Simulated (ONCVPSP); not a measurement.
Configuration tests for thorium (ONCV)

- Element: Th (Z = 90)
- Generator: ONCVPSP 4.0.1
- Type: optimised norm-conserving Vanderbilt (ONCV)
- Functional: PBE
- Relativity: scalar-relativistic
- Frozen core: [Xe] 4f14 5d10
- Valence charge: 12
- Reference configuration: 6s2 6p6 6d2 7s1.5 (charge +0.5)
- Partial waves: 6s+7s: rc 1.95 bohr, ncon 3, nbas 7, qcut 4.7 1/bohr, 2 projectors; 6p: rc 2.60 bohr, ncon 3, nbas 6, qcut 4.4 1/bohr, 2 projectors, debl 1.6 Ha; 6d: rc 2.90 bohr, ncon 3, nbas 8, qcut 3.3 1/bohr, 2 projectors, debl 1.1 Ha; f scattering state at 0.1 Ha: rc 2.55 bohr, ncon 3, nbas 7, qcut 3.8 1/bohr, 3 projectors, debl 3.1 Ha
- Local potential: polynomial inside 1.80 bohr (lpopt 2, dvloc0 1 Ha)
- Core correction: polynomial model core, fcfact 0.5

In the f channel the program set the typed energies aside and used -0.245, 2.855, 5.955 Ha.

Energies are relative to the spin-unpolarised reference configuration 6s2 6p6 6d2 7s1.5; without spin polarisation the order of configurations can differ from experiment.

```csv
valence configuration,charge,ΔE all-electron (eV),error AE − PS (meV)
6s2 6p6 6d2 7s2,0,-2.812,+0.8
6s2 6p6 6d2 7s1,+1,4.074,-1.6
6s2 6p6 6d2 7s0,+2,16.257,-8.6
6s2 6p6 6d3 7s0,+1,4.987,-15
```

Levels in the configuration 6s2 6p6 6d2 7s1:

| level | all-electron (eV) | pseudo (eV) |
| --- | --- | --- |
| 6s | -51.901 | -51.909 |
| 6p | -29.331 | -29.333 |
| 6d | -8.652 | -8.650 |
| 7s | -9.457 | -9.458 |

Run time: the ONCVPSP run behind this took 5.3 s of wall time on one thread (processor not recorded).
